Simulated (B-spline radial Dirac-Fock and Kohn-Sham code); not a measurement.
**Scattering functions of P²⁺**

System: phosphorus as P²⁺, configuration 1s2 2s2 2p6 3s2 3p1.

Input file task.json (cfg lists n, l and occupation; rrms is the nuclear radius in fm):

```json
{"items": [{
  "Z": 15,
  "q": 2,
  "cfg": [[1, 0, 2], [2, 0, 2], [2, 1, 6], [3, 0, 2], [3, 1, 1]],
  "A": 31,
  "rrms": 3.1889,
  "do": ["scatter"],
  "s": [0.0, 0.07, 0.08, 0.09, 0.11, 0.14, 0.17, 0.2, 0.24, 0.29, 0.35, 0.42, 0.51, 0.61, 0.74, 0.89, 1.07, 1.29, 1.56, 1.88, 2.27, 2.73, 3.29],
  "pz": [0, 0.1, 0.2, 0.3, 0.4, 0.5, 0.6, 0.8, 1.0, 1.2, 1.4, 1.6, 1.8, 2.0, 2.5, 3.0, 4.0, 5.0, 7.0, 10.0, 15.0, 20.0, 30.0, 40.0, 60.0, 100.0],
  "hv_scatter": [1000, 5000, 8047.8, 10000, 17479.3, 20000, 50000, 500000]
}]}
```

Run with: `python xray_run.py task.json out`

The computed values come from a radial finite-basis atomic code: Dirac-Fock orbitals of the configuration average with a finite nucleus. f₀ is the Fourier transform of the spherical electron density, S the Waller-Hartree incoherent function, and s = sin θ/λ. The electron scattering factor follows from the Mott-Bethe formula f_e = 0.023934 Å⁻¹·(Z − f₀)/s².

| s (Å⁻¹) | f₀ | S | f_e (Å) |
| --- | --- | --- | --- |
| 0 | 13.000 | 0.000 | – |
| 0.07 | 12.520 | 0.700 | 12.112 |
| 0.08 | 12.384 | 0.887 | 9.783 |
| 0.09 | 12.235 | 1.086 | 8.170 |
| 0.11 | 11.906 | 1.503 | 6.120 |
| 0.14 | 11.362 | 2.135 | 4.443 |
| 0.17 | 10.795 | 2.720 | 3.483 |
| 0.2 | 10.240 | 3.230 | 2.848 |
| 0.24 | 9.557 | 3.796 | 2.262 |
| 0.29 | 8.822 | 4.375 | 1.758 |
| 0.35 | 8.097 | 4.987 | 1.349 |
| 0.42 | 7.391 | 5.672 | 1.032 |
| 0.51 | 6.582 | 6.528 | 0.775 |
| 0.61 | 5.729 | 7.415 | 0.596 |
| 0.74 | 4.700 | 8.421 | 0.450 |
| 0.89 | 3.697 | 9.352 | 0.342 |
| 1.07 | 2.809 | 10.164 | 0.255 |
| 1.29 | 2.123 | 10.811 | 0.185 |
| 1.56 | 1.669 | 11.298 | 0.131 |
| 1.88 | 1.400 | 11.674 | 0.092 |
| 2.27 | 1.212 | 12.010 | 0.064 |
| 2.73 | 1.039 | 12.312 | 0.045 |
| 3.29 | 0.846 | 12.573 | 0.031 |

f₀ starts at the number of electrons, 13, and has fallen to half at s ≈ 0.52 Å⁻¹. The sum of ⟨r²⟩ over the electrons is 14.06 bohr². For an ion f_e diverges as s goes to zero, because of the net charge.
